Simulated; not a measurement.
Consider the atomization: `C[Si](Cl)(Cl)I` → C• + 2 Cl• + 3 H• + I• + Si•.

Program: an electronic-structure code. Geometries: PBE0-D4/def2-TZVP. ΔE: electronic, gas phase. CCSD(T)/CBS is the MP2 limit (def2-TZVPP, def2-QZVPP) plus CCSD(T) − MP2 in def2-TZVPP, frozen cores. This one scheme is used for every species, atoms too. Functionals use def2-TZVPP. B3LYP here is the variant with VWN-RPA as its local correlation; programs differ in this. Open shells (•) are unrestricted, without spin–orbit coupling. Spin–orbit coupling would lower the free atoms: a little for C, Cl, Si; strongly for I. Elements past krypton have def2 core potentials. Bonds to I are less sure, by a few kJ/mol each and by 10 to 20 or more in all where they break to atoms, as the def2 sets lack core-valence functions.

```
             level  ΔE (eV)  difference from CCSD(T)/CBS
       LDA (SPW92)    31.95                         3.65
           BLYP-D4    27.64                        -0.66
         r2SCAN-D4    28.38                         0.08
          B3LYP-D4    27.85                        -0.45
           ωB97M-V    28.25                        -0.05
             B3LYP    27.32                        -0.98
           r2SCANh    28.16                        -0.14
           r2SCAN0    27.96                        -0.34
         CAM-B3LYP    27.59                        -0.71
      MP2/def2-SVP    26.56                        -1.74
  CCSD(T)/def2-SVP    25.98                        -2.32
SCS-MP2/def2-TZVPP    27.68                        -0.62
   CCSD/def2-TZVPP    26.82                        -1.48
SCS-MP2/def2-QZVPP    28.28                        -0.02
      HF/CBS(def2)    21.09                        -7.21
    CCSD/CBS(def2)    27.80                        -0.50
       CCSD(T)/CBS    28.30                            0
```

Largest T1 diagnostic among the species: 0.012.

In def2-TZVPP, CCSD(T) changes the Hartree–Fock value by +6.28 eV (the triples alone add +0.50 eV) and MP2 changes it by +7.12 eV; breaking electron pairs costs correlation energy, which Hartree–Fock lacks. At CCSD(T), def2-SVP lies −2.32 eV from the extrapolated value and def2-TZVPP −0.97 eV: correlation converges slowly with the basis, and small sets miss more of it in the bonded molecule than in its fragments. From BLYP to BHLYP (50 % exact exchange), in def2-TZVPP and without D4, ΔE moves by −0.07 eV: exact exchange takes away binding that semilocal exchange gives to molecules.

For atomizations the MP2-based limit and the directly extrapolated one differ by several kJ/mol either way, and by 10 to 25 for some Ge, Se and Sn compounds, so smaller differences from it don't rank the levels.

Wall-clock times of runs on species here (8 atoms): BLYP-D4/def2-TZVPP single point, 1.4 s; CCSD(T)/def2-SVP single point, 3.2 s; B97M-V/def2-TZVPP single point, 5 s; wB97M-V/def2-TZVPP single point, 7.5 s; PBE0-D4/def2-TZVP relaxation, 20 s; CCSD(T)/def2-TZVPP single point, 99 s. They ran on 4 threads of Intel Xeon Platinum 8581C. The hosts were shared, and the program was a development build.
